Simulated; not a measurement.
Cr+, configuration [Ar] 3d5 (the NIST ground configuration). Calculated with a radial shooting solver on a logarithmic mesh with Libxc functionals: scalar-relativistic Kohn-Sham, r2SCAN, spin-polarised, spherical densities, finite nucleus; open shells are filled with parallel spins first; meta-GGA in the generalised Kohn-Sham scheme; Fermi nuclear charge, rms radius 3.6452 fm.

Local quantities along the radius. ELF = 1/(1 + alpha^2) is the electron localisation function; alpha = (tau - tau_W)/tau_unif compares the Pauli kinetic energy density with that of the uniform gas (summed over spins); 4 pi r^2 rho is in e/bohr. tau is taken from the large components.

r (bohr)	ELF	alpha	4 pi r^2 rho
0.004817	1.000	0.01696	2.323
0.005519	1.000	0.01765	2.936
0.006374	1.000	0.01857	3.741
0.007303	1.000	0.01966	4.677
0.008367	1.000	0.02102	5.810
0.009585	0.999	0.02272	7.163
0.01107	0.999	0.02502	8.859
0.01268	0.999	0.02780	10.72
0.01453	0.999	0.03139	12.83
0.01678	0.999	0.03642	15.30
0.01923	0.998	0.04282	17.80
0.02203	0.997	0.05155	20.37
0.02544	0.996	0.06462	23.02
0.02914	0.993	0.08252	25.28
0.03339	0.988	0.1089	27.11
0.03856	0.977	0.1520	28.37
0.04418	0.955	0.2163	28.76
0.05062	0.908	0.3186	28.32
0.05845	0.804	0.4933	27.05
0.06697	0.641	0.7484	25.34
0.07673	0.454	1.096	23.58
0.08861	0.315	1.475	22.22
0.1015	0.270	1.644	21.92
0.1163	0.306	1.505	22.86
0.1343	0.430	1.152	25.11
0.1539	0.590	0.8336	27.86
0.1763	0.724	0.6167	30.30
0.202	0.804	0.4942	31.44
0.2333	0.835	0.4438	30.41
0.2673	0.819	0.4696	27.17
0.3062	0.730	0.6078	22.34
0.3536	0.494	1.012	16.84
0.4051	0.240	1.781	12.71
0.4642	0.149	2.386	10.56
0.5361	0.224	1.859	10.51
0.6142	0.463	1.076	11.79
0.7036	0.686	0.6760	13.12
0.8126	0.785	0.5234	13.48
0.931	0.802	0.4971	12.45
1.067	0.774	0.5397	10.39
1.232	0.700	0.6551	7.736
1.411	0.584	0.8447	5.375
1.617	0.439	1.131	3.495
1.867	0.295	1.544	2.107
2.139	0.197	2.021	1.272
2.451	0.131	2.580	0.7540
2.831	0.082	3.353	0.4211
3.243	0.048	4.454	0.2307
3.715	0.025	6.299	0.1167
4.257	0.011	9.662	0.05290
4.916	0.004	16.86	0.01976
5.632	0.001	31.94	0.006605
6.453	0.000	68.51	0.001834
7.452	0.000	179.4	0.0003748

On this mesh the ELF has minima near r = 0.10, 0.46 bohr, which separate the shells, and maxima near 0.23 (0.84), 0.93 (0.80).

Cost: the run behind this took 0.31 s on one thread of Intel Xeon Platinum 8259CL. The host was shared, so the time is rough.
